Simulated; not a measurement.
Au, 79 electrons, occupied as [Xe] 4f14 5d10 6s1. Calculated with a radial shooting solver on a logarithmic mesh with Libxc functionals: Dirac Kohn-Sham, PBE, spin-unpolarised, spherical densities, finite nucleus; Fermi nuclear charge, rms radius 5.4371 fm.

Unscreened Slater integrals over Kohn-Sham orbitals (cm^-1). Large and small components are both included. Empty in this configuration: 6p1/2.

| integral | value |
|---|---|
| F0(6s1/2,6s1/2) | 69300 |
| F0(6s1/2,5d5/2) | 82889 |
| G2(6s1/2,5d5/2) | 21034 |
| F0(6s1/2,5d3/2) | 83763 |
| G2(6s1/2,5d3/2) | 19099 |
| F0(6s1/2,5p3/2) | 87911 |
| G1(6s1/2,5p3/2) | 6074.4 |
| F0(6s1/2,6p1/2) | 53614 |
| G1(6s1/2,6p1/2) | 30479 |
| F0(5d5/2,5d5/2) | 121230 |
| F2(5d5/2,5d5/2) | 60822 |
| F4(5d5/2,5d5/2) | 39647 |
| F0(5d5/2,5d3/2) | 124290 |
| F2(5d5/2,5d3/2) | 62492 |
| G2(5d5/2,5d3/2) | 62392 |
| G4(5d5/2,5d3/2) | 40752 |
| F0(5d5/2,5p3/2) | 142350 |
| F2(5d5/2,5p3/2) | 68234 |
| G1(5d5/2,5p3/2) | 81584 |
| G3(5d5/2,5p3/2) | 50135 |
| F0(5d5/2,6p1/2) | 58814 |
| G3(5d5/2,6p1/2) | 6906.9 |
| F0(5d3/2,5d3/2) | 127570 |
| F2(5d3/2,5d3/2) | 64443 |
| F0(5d3/2,5p3/2) | 147220 |
| F2(5d3/2,5p3/2) | 72174 |
| G1(5d3/2,5p3/2) | 88069 |
| G3(5d3/2,5p3/2) | 54165 |
| F0(5d3/2,6p1/2) | 59129 |
| G1(5d3/2,6p1/2) | 8580.0 |
| F0(5p3/2,5p3/2) | 178970 |
| F2(5p3/2,5p3/2) | 96189 |
| F0(5p3/2,6p1/2) | 60539 |
| G2(5p3/2,6p1/2) | 1834.3 |
| F0(6p1/2,6p1/2) | 45164 |

Time and hardware: the calculation behind this took 0.2 s of wall time on one thread (processor not recorded).
